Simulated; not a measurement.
Am XXIX, configuration [Kr] 4d10 4f14 5s2 5p5. Method: non-relativistic Kohn-Sham, LDA (Slater exchange, Perdew-Wang correlation), spin-unpolarised, spherical densities, point nucleus; relativity is left out, which matters for an element this heavy; computed with a radial shooting solver on a logarithmic mesh with Libxc functionals.

Normalised radial functions P(r) = r R(r), r in bohr:

```
   r/bohr * 4f (the largest magnitude, 1.84, reaches the edge; | marks zero)
0.0008982 *
  0.00116 *
 0.001511 *
 0.001967 *
 0.002562 *
 0.003336 *
 0.004343 *
  0.00561 *
 0.007306 *
 0.009513 *
  0.01239 *
  0.01613 *
    0.021 *
  0.02713 *
  0.03533 |*
    0.046 | *
   0.0599 |    *
  0.07799 |         *
   0.1016 |                  *
   0.1312 |                             *
   0.1708 |                                          *
   0.2224 |                                                    *
   0.2896 |                                                      *
   0.3771 |                                             *
   0.4872 |                             *
   0.6344 |              *
    0.826 |    *
    1.076 |*
    1.401 *
    1.824 *
```

4f: eigenvalue -1206.9 eV, 0 radial nodes, <r> = 0.321 bohr, 90 % of the charge inside 0.490 bohr.

Timing: the run behind this took 0.09 s (wall time) on one thread (processor not recorded).
